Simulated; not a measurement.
Problem. Spin polarisation of the 6d7 shell in neutral meitnerium. Start: [Rn] 5f14 6d(up 3.5, down 3.5) 7s2; electrons of 6d are moved from spin down to spin up, other shells keep equal spins. All-electron calculation, scalar-relativistic Kohn-Sham, r2SCAN, spin-polarised, spherical densities, finite nucleus; meta-GGA in the generalised Kohn-Sham scheme; Fermi nuclear charge, rms radius of each element as measured or else 0.836 A^(1/3) + 0.57 fm. Program: a radial shooting solver on a logarithmic mesh with Libxc functionals. Estimate the energy gained and the exchange splitting at a moment of 3 Bohr magnetons.

Solution. At moment 3 the spin-polarisation energy is -1.615 eV and the 6d exchange splitting 2.153 eV, that is 0.718 eV per Bohr magneton; E = -I m^2/4 would give I = 0.718 eV.

Two timed runs behind this needed 0.42 s of wall time each, on one thread (processor not recorded).
